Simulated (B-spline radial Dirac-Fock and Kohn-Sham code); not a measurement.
**Scattering functions of Bk⁴¹⁺**

System: the Bk⁴¹⁺ ion, [Kr] 4d10 4f10.

Model: Dirac-Fock orbitals of the configuration average with a finite nucleus. Program: a radial finite-basis atomic code. f₀ is the Fourier transform of the spherical electron density, S the Waller-Hartree incoherent function, and s = sin θ/λ. The electron scattering factor follows from the Mott-Bethe formula f_e = 0.023934 Å⁻¹·(Z − f₀)/s².

```
s (Å⁻¹)      f₀       S  f_e (Å)
      0  56.000   0.000        –
   0.05  55.938   0.044  393.107
    0.1  55.754   0.175   98.717
   0.15  55.450   0.392   44.199
    0.2  55.027   0.692   25.115
   0.25  54.490   1.070   16.279
    0.3  53.845   1.523   11.476
   0.35  53.097   2.044    8.578
    0.4  52.252   2.628    6.694
   0.45  51.320   3.267    5.399
    0.5  50.306   3.955    4.470
    0.6  48.073   5.450    3.253
    0.7  45.626   7.055    2.509
    0.8  43.039   8.721    2.018
    0.9  40.384  10.403    1.673
      1  37.727  12.068    1.419
    1.1  35.129  13.690    1.224
    1.2  32.636  15.255    1.070
    1.4  28.111  18.187    0.841
    1.6  24.329  20.860    0.679
    1.8  21.317  23.312    0.559
      2  19.001  25.584    0.467
    2.5  15.350  30.606    0.313
      3  13.167  34.711    0.223
    3.5  11.355  37.935    0.167
      4   9.672  40.446    0.131
      5   7.036  44.103    0.086
      6   5.560  46.690    0.061
```

f₀ starts at the number of electrons, 56, and has fallen to half at s ≈ 1.41 Å⁻¹. The sum of ⟨r²⟩ over the electrons is 3.343 bohr². For an ion f_e diverges as s goes to zero, because of the net charge.

Values without a named source are computed, but for edge energies of neutral atoms, which are taken from tables.
